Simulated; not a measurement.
Task: Charge is removed step by step from the 6p down level of neutral meitnerium, starting from [Hg] 5f14 6p(up 3, down 3) 6d7 7s2. Level of theory: scalar-relativistic Kohn-Sham, PBEsol, spin-polarised, spherical densities, finite nucleus; open shells are filled with parallel spins first (spin-orbit coupling, left out, can overturn this in heavy ions); Fermi nuclear charge, rms radius 6.02 fm (estimated from 0.836 A^(1/3) + 0.57 fm) (a radial shooting solver on a logarithmic mesh with Libxc functionals). At the starting occupation the eigenvalue is -49.925 eV. Estimate the energy to remove one whole electron from this level, the eigenvalue at the end, and how far E(n) bends from a straight line.

Result: Delta-SCF 55.387 eV; final eigenvalue -61.343 eV; the deviation from the straight line is -1.428 eV at 0.5 electron removed, the largest on the grid computed. Slater's transition state (half an electron removed) gives 55.416 eV. Integrating minus the eigenvalue over the occupation (Janak's theorem) gives 55.489 eV. In this scalar-relativistic scheme the density is built from large components alone, so the theorem holds only approximately. The mean slope of the eigenvalue, de/dn, is 11.4 eV per electron.

Timing: 9 timed runs behind this needed 0.48 to 0.49 s of wall time each (median 0.48 s), on one thread (processor not recorded).
